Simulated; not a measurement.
Reactions of `[AlH2][SiH2][SiH3]`.

Program: an electronic-structure code. Geometries: PBE0-D4/def2-TZVP. ΔE: electronic, gas phase. CBS: MP2 limit from def2 TZ/QZ plus the TZ coupled-cluster correction, frozen cores. This one scheme is used for every species. DFT in def2-TZVPP. One conformer a species, not always the lowest. Close contacts that the SMILES don't draw, and that count in the energies: Al···Cl 2.59 Å in `C=C(Cl)[SiH2][AlH2]`.

```csv
reaction,ωB97X-V (eV),CCSD(T)/CBS(def2) (eV)
`[AlH2][SiH2][SiH3]` + `B[NH][AlH2]` → `[AlH2][NH][AlH2]` + `B[SiH2][SiH3]`,0.59,0.57
`[AlH2][SiH2][SiH3]` + `C[Si](O)(F)Cl` → `C[Si](F)(Cl)[O][AlH2]` + `[SiH3][SiH3]`,-1.59,-1.60
`[AlH2][SiH2][SiH3]` + H–F → `F[SiH2][AlH2]` + SiH₄,-1.11,-1.04
`[AlH2][SiH2][SiH3]` + `FC[SiH](F)CCl` → `[SiH3][SiH2]CCl` + `FC[SiH](F)[AlH2]`,0.40,0.40
`[AlH2][SiH2][SiH3]` + `BSBC` → `CB[SiH2][AlH2]` + `BS[SiH3]`,0.44,0.42
`[AlH2][SiH2][SiH3]` + `O[SiH2]S` → `O[SiH2]S[SiH2][SiH3]` + `[AlH3]`,-0.45,-0.47
`[AlH2][SiH2][SiH3]` + `C[SiH2]N[SiH2]F` → `F[SiH2]N[SiH3]` + `C[SiH2][SiH2][AlH2]`,0.10,0.09
`[AlH2][SiH2][SiH3]` + `C=C(Cl)BOC` → `COB[SiH3]` + `C=C(Cl)[SiH2][AlH2]`,0.47,0.46
`[AlH2][SiH2][SiH3]` + HCl → `[AlH2][SiH2]Cl` + SiH₄,-0.82,-0.80
`[AlH2][SiH2][SiH3]` + `BC[SiH2]Cl` → `BC([SiH3])[SiH2]Cl` + `[AlH2][SiH3]`,-0.03,-0.06
```

Largest T1 diagnostic: 0.014, for `COB[SiH3]`.

Wall-clock times of runs on species here (2 to 13 atoms): PBE0-D4/def2-TZVPP single point (30 runs), 0.15 to 6.5 s each on 2 to 4 threads; PBE0-D4/def2-TZVP vibrational analysis (22 runs), 1.2 s to 4.4 min each on 2 to 4 threads, plus one NVIDIA H100 GPU for one of the runs. They ran on various AMD EPYC, Arm Neoverse and Intel Xeon processors (where recorded). Some hosts and some GPUs were shared, and the program was a development build.
